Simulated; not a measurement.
Results of a calculation; reference values are marked as such.
Exchange energies: the exact (Fock) value of the Kohn-Sham orbitals and density-functional approximations, in hartree. Species: Ar3+ [Ne] 3s2 3p3; Rn3+ [Hg] 6p3; Rn [Rn]; Og [Rn] 5f14 6d10 7s2 7p6; Am+ [Rn] 5f7 7s1. Level of theory: non-relativistic Kohn-Sham, exchange-only B88, spin-polarised, spherical densities, point nucleus (a radial shooting solver on a logarithmic mesh with Libxc functionals). Every spin shell is full or empty, so the densities are truly spherical. Functionals are evaluated on that one density, not self-consistently.

| functional | Ar3+ | Rn3+ | Rn | Og | Am+ |
|---|---|---|---|---|---|
| exact | -29.0136 | -386.505 | -387.315 | -645.709 | -454.631 |
| LDA | -26.754 | -372.12 | -372.91 | -624.91 | -438.66 |
| B88 | -29.009 | -386.61 | -387.40 | -645.78 | -454.92 |
| revPBE | -28.969 | -385.37 | -386.16 | -643.78 | -453.48 |
| RPBE | -29.009 | -385.49 | -386.28 | -643.94 | -453.61 |
| PW91 | -28.974 | -386.53 | -387.33 | -645.69 | -454.84 |
| SOGGA | -28.005 | -379.59 | -380.38 | -635.54 | -447.01 |
| B86b | -29.031 | -386.35 | -387.14 | -645.28 | -454.60 |
| EV93 | -29.334 | -384.33 | -385.07 | -641.61 | -452.14 |
| TPSS | -29.066 | -384.66 | -385.45 | -642.23 | -452.52 |
| revTPSS | -28.865 | -382.92 | -383.70 | -639.90 | -450.61 |
| MS2 | -29.030 | -383.80 | -384.59 | -641.09 | -451.60 |
| TASK | -28.151 | -379.60 | -380.37 | -635.35 | -446.89 |
| MVS | -28.944 | -386.67 | -387.47 | -645.56 | -454.82 |

Timing: 5 timed runs behind this took 0.13 to 0.39 s of wall time each (median 0.33 s), on one thread (processor not recorded).
